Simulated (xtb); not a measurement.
F3Sc, charge +1, doublet, at a GFN2-xTB geometry (such geometries of metal compounds can be far from the true shape) (the multiplicity is a formal guess); GFN2-xTB run with xtb.

Starting point, a job that works:

Here is a job for xtb.
```
$ xtb mol.xyz --gfn 2 --chrg 1 --uhf 1 --json

# file mol.xyz
4

Sc    -0.00000000     0.00000000     0.00000000
F     -1.53811347    -0.95326866     0.06508004
F     -0.00100793     1.67428990    -0.68956647
F      1.53912140    -0.72102124     0.62448643
```

It converges to -14.79635 Eh.

Edit:
```diff
-F     -1.53811347    -0.95326866     0.06508004
-F     -0.00100793     1.67428990    -0.68956647
-F      1.53912140    -0.72102124     0.62448643
+F    -2.90661321   -1.80141669    0.12298345
+F    -0.00190471    3.16394936   -1.30309177
+F     2.90851792   -1.36253267    1.18010832
```

Problem. Predict the outcome of the edited job.

Solution. Coordinates in bohr were typed where the program reads ångström. The run ends without an error, but with the wrong result: -14.46604 Eh against -14.79635 Eh for the correct input (207.3 kcal/mol). Signs: gap 0.43 eV in place of 4.43 eV; gradient norm 0.057 Eh/bohr in place of 0.000 Eh/bohr.

Edit:
```diff
-F     -1.53811347    -0.95326866     0.06508004
+F    -1,53811347   -0.95326866    0.06508004
```

Problem. Predict the outcome of the edited job.

Solution. A coordinate of atom 2 has a decimal comma. The run ends without an error, but with the wrong result: -14.69037 Eh against -14.79635 Eh for the correct input (66.5 kcal/mol). Signs: gap 5.18 eV in place of 4.43 eV; gradient norm 0.594 Eh/bohr in place of 0.000 Eh/bohr.

Edit:
```diff
-F     -1.53811347    -0.95326866     0.06508004
+F    -1.53811347   -0.95326866
```

Problem. What does the program do after this edit?

Solution. The z coordinate of atom 2 was lost. The program stops before any SCF cycle: `-1- Error: Could not parse coordinates from xyz file`.

Edit:
```diff
-$ xtb mol.xyz --gfn 2 --chrg 1 --uhf 1 --json
+$ xtb mol.xyz --gfn 2 --uhf 1 --json
+# file .CHRG
+2
+
```

Problem. Predict the outcome of the edited job.

Solution. A .CHRG file left from another job sets the charge, as no --chrg was typed. The run ends without an error, but with the wrong result: -13.84456 Eh against -14.79635 Eh for the correct input (597.3 kcal/mol). Signs: gap 0.00 eV in place of 4.43 eV; gradient norm 0.045 Eh/bohr in place of 0.000 Eh/bohr.
